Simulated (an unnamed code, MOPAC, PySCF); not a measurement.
[Ni(edt)2], neutral singlet in the gas phase. The multiplicity was assumed; other spin states weren't computed.

Cartesian coordinates (Å):
```xyz
13

Ni     0.0016    -0.0014    -0.0016
S      1.4092    -0.2371     1.6060
C      2.4217     1.1256     1.4485
C      2.2044     2.0428     0.4437
S      0.9198     1.8287    -0.6566
S     -1.4081     0.2361    -1.6072
C     -2.4227    -1.1247    -1.4475
C     -2.2045    -2.0428    -0.4436
S     -0.9170    -1.8312     0.6538
H      3.2397     1.2383     2.1696
H      2.8396     2.9277     0.3190
H     -3.2427    -1.2357    -2.1666
H     -2.8410    -2.9265    -0.3176
```
Charge 0, spin multiplicity 1.

All levels are single points at this geometry (r2SCAN-D4/def2-SVP); Pople sets use spherical d functions. Orbital energies aren't observables, and empty levels follow the basis.

HF/6-31G* (LANL2DZ on Ni) in PySCF gives gap (eV) = 4.74.

Question: Estimate the gap (eV) from each of these levels: B3LYP-D3(BJ)/def2-SVPD in the unnamed code; PBE-D3(BJ)/def2-SVPD in the unnamed code; B3LYP/6-31G* (LANL2DZ on Ni) in PySCF; PBE/6-31G* (LANL2DZ on Ni) in PySCF; PM7 in MOPAC.

Answer: 
| level | gap (eV) |
|---|---|
| B3LYP-D3(BJ)/def2-SVPD in the unnamed code | 1.98 |
| PBE-D3(BJ)/def2-SVPD in the unnamed code | 1.20 |
| B3LYP/6-31G* (LANL2DZ on Ni) in PySCF | 1.88 |
| PBE/6-31G* (LANL2DZ on Ni) in PySCF | 1.12 |
| PM7 in MOPAC | 4.56 |
